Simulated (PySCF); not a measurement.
Screening by computed properties: pick the candidate that meets the target.

All species are isolated and taken at one optimised geometry, non-relativistic unless stated. Electronic properties by PySCF.

The conformers computed, where there is a choice (atom-mapped SMILES and torsion angles):
- `[NH2:1][c:2]1[cH:3][cH:4][cH:5][cH:6][cH:7]1`: H–N1–C2–C3 -161°, H–N1–C2–C3 -22°
- `[CH3:1][CH:2]([CH3:3])[C:4]1=[CH:5][SiH2:6][CH2:7]1`: C1–C2–C4–C5 119°
- `[CH3:1][CH:2]([CH3:3])[CH2:4][C:5](=[O:6])[F:7]`: C1–C2–C4–C5 71°, C2–C4–C5–O6 6°
- `[CH3:1][CH2:2][C@H:3]([CH3:4])[C:5](=[O:6])[F:7]`: C1–C2–C3–C4 -178°, C2–C3–C5–O6 -123°
- `[O:1]=[C:2]([F:3])[c:4]1[s:5][cH:6][cH:7][c:8]1[Cl:9]`: O1–C2–C4–S5 180°

(1) Wanted: lowest singlet excitation below 5 eV (TDDFT CAM-B3LYP/def2-SVPD) and HOMO–LUMO gap below 9 eV (CAM-B3LYP/def2-SVPD), at GFN2-xTB geometries. Which candidate meets both?
A. `Cc1ccncc1`
B. `Nc1ccccc1`
C. `CC[C@H](C)C(=O)F`
D. `CC(C)C1=C[SiH2]C1`
E. `CC(C)CC(=O)F`
F. `N#CC1=NN=CO1`

(2) Wanted: dipole moment between 2 D and 3 D (CAM-B3LYP/def2-SVPD) and HOMO energy above -8.8 eV (CAM-B3LYP/def2-SVPD), at GFN2-xTB geometries. Which candidate meets both?
A. `N#CC1=NN=CO1`
B. `O=C(F)c1sccc1Cl`
C. `O=C=C=C=O`
D. `CC(C)C1=C[SiH2]C1`
E. `Nc1ccccc1`
F. `CC(C)CC(=O)F`
G. `Cc1ccncc1`

(3) Wanted: electronic spatial extent ⟨r²⟩ about the centre of nuclear charge between 740 bohr² and 900 bohr² (CAM-B3LYP/def2-SVPD) and smallest rotational constant above 1.26 GHz (GFN2-xTB), at GFN2-xTB geometries. Which candidate meets both?
A. `O=C=C=C=O`
B. `Nc1ccccc1`
C. `CC(C)CC(=O)F`
D. `CC(C)C1=C[SiH2]C1`
E. `FC(=O)c1sccc1Cl`
F. `CC[C@H](C)C(=O)F`

(4) Wanted: lowest triplet excitation (Tamm–Dancoff) between 3.9 eV and 5 eV (TDA CAM-B3LYP/def2-SVPD) and static isotropic polarisability below 75 au (CAM-B3LYP/def2-SVPD), at GFN2-xTB geometries. Which candidate meets both?
A. `Cc1ccncc1`
B. `C(=C=O)=C=O`
C. `O=C(F)c1sccc1Cl`
D. `CC(C)CC(=O)F`
E. `NC1=CC=CC=C1`

Answers

(1) B. Computed values:
```
          species  lowest singlet excitation  HOMO–LUMO gap
        Nc1ccccc1                    4.93 eV        8.13 eV
     N#CC1=NN=CO1                    5.05 eV        8.96 eV
        Cc1ccncc1                    5.17 eV        9.16 eV
 CC[C@H](C)C(=O)F                    5.97 eV       10.98 eV
     CC(C)CC(=O)F                    6.12 eV       11.22 eV
CC(C)C1=C[SiH2]C1                    6.57 eV        9.63 eV
```

(2) G. Computed values:
```
          species  dipole moment  HOMO energy
        O=C=C=C=O         0.00 D     -9.74 eV
CC(C)C1=C[SiH2]C1         0.71 D     -8.47 eV
        Nc1ccccc1         1.60 D     -7.12 eV
        Cc1ccncc1         2.77 D     -8.72 eV
     CC(C)CC(=O)F         3.16 D    -10.58 eV
     N#CC1=NN=CO1         3.96 D    -10.33 eV
  O=C(F)c1sccc1Cl         4.80 D     -8.97 eV
```

(3) F. Computed values:
```csv
species,electronic spatial extent ⟨r²⟩ about the centre of nuclear charge,smallest rotational constant
O=C=C=C=O,469 bohr²,2.229 GHz
Nc1ccccc1,679 bohr²,1.805 GHz
CC[C@H](C)C(=O)F,801 bohr²,1.751 GHz
CC(C)CC(=O)F,925 bohr²,1.316 GHz
CC(C)C1=C[SiH2]C1,1134 bohr²,1.195 GHz
FC(=O)c1sccc1Cl,1476 bohr²,0.686 GHz
```

(4) A. Computed values:
```
        species  lowest triplet excitation (Tamm–Dancoff)  static isotropic polarisability
O=C(F)c1sccc1Cl                                   3.20 eV                          92.4 au
    C(=C=O)=C=O                                   3.85 eV                          43.9 au
   NC1=CC=CC=C1                                   3.96 eV                          77.1 au
      Cc1ccncc1                                   4.31 eV                          73.4 au
   CC(C)CC(=O)F                                   5.55 eV                          63.5 au
```

Timing: 8 timed runs behind this (TDDFT CAM-B3LYP/def2-SVPD; inputs of 5 to 19 atoms) took 8.8 s to 1.9 min of wall time each (median 44 s), on one thread of various Arm Neoverse processors (where recorded). Some hosts were shared, so the times are rough.
